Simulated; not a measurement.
The bohrium ion Bh2+, configuration [Rn] 5f14 6d4 7s1. Method: scalar-relativistic Kohn-Sham, PBE, spin-polarised, spherical densities, point nucleus; open shells are filled with parallel spins first (spin-orbit coupling, left out, can overturn this in heavy ions); computed with a radial shooting solver on a logarithmic mesh with Libxc functionals.

Normalised radial functions P(r) = r R(r), r in bohr:

r          7s down
0.0007482   0.0402
0.00119     0.0501
0.001893    0.0597
0.00301     0.0656
0.004787    0.0617
0.007614    0.0388
0.01211    -0.0096
0.01926    -0.0710
0.03063    -0.0908
0.04871     0.0011
0.0781      0.1281
0.1242      0.0081
0.1975     -0.1777
0.3142      0.1288
0.4997      0.1320
0.7947     -0.3662
1.264       0.0422
2.01        0.7041
3.197       0.5438
5.085       0.1245
8.087       0.0067

7s down (empty): eigenvalue -20.769 eV, 6 radial nodes at r = 0.0112, 0.0485, 0.126, 0.273, 0.559, 1.23 bohr, <r> = 2.57 bohr, 90 % of the charge inside 3.66 bohr.

Time and hardware: the calculation behind this took 0.41 s (wall time) on one thread (processor not recorded).
